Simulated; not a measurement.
Program: an electronic-structure code.

Input file:

```yaml
crystal:
  periodic: [false, false, false]
  atoms:
    - { symbol: Al, position_ang: [0.009634, 0.054659, 0.068372] }
    - { symbol: H, position_ang: [0.004088, 0.594225, 1.555935] }
    - { symbol: Cl, position_ang: [1.806811, 0.087532, -1.028741] }
    - { symbol: Cl, position_ang: [-1.795148, 0.015483, -1.015985] }
    - { symbol: F, position_ang: [0.050374, -1.859031, 0.779809] }
    - { symbol: H, position_ang: [0.052041, -1.791366, 1.71261] }
basis:
  gaussian: { orbitals: def2-SVP }
hamiltonian:
  xc: pbe0
  dispersion: d4
neb:
  order_check: false
  images: 7
  f_tol: 0.03
  max_iterations: 8
  final_atoms:
    - { symbol: Al, position_ang: [0.0214416, -0.68501213, -0.26441776] }
    - { symbol: H, position_ang: [0.03583863, 0.18482131, 1.7412198] }
    - { symbol: Cl, position_ang: [1.80224265, 0.26038807, -0.77893114] }
    - { symbol: Cl, position_ang: [-1.80471877, 0.16915915, -0.77902353] }
    - { symbol: F, position_ang: [0.0584207, -2.25924723, 0.25833853] }
    - { symbol: H, position_ang: [0.01457518, -0.56860717, 1.8948141] }
  initial_path: idpp
  optimiser: quickmin
```

Command:

```bash
$ dft run input.yaml --threads 1 --pin off --max-ram 2048MiB --backend cpu --events-out ev --progress --plain --runs-dir out
```

Task: What does the program answer?

Result: The program refused the input.

```
Error: YAML parse error: error: line 28 column 14: unknown variant `quickmin`, expected one of quadratic_models, fire, lbfgs
  --> <input>:28:14
   |
26 |     - { symbol: H, position_ang: [0.01457518, -0.56860717, 1.8948141] }
27 |   initial_path: idpp
28 |   optimiser: quickmin
   |              ^ unknown variant `quickmin`, expected one of quadratic_models, fire, lbfgs
```

Time and hardware: the PBE0-D4/def2-SVP path search behind this (6 atoms in its input) lasted 0.02 s of wall time on one thread of Arm Neoverse V1. The host was shared with other jobs. The program was a development build.
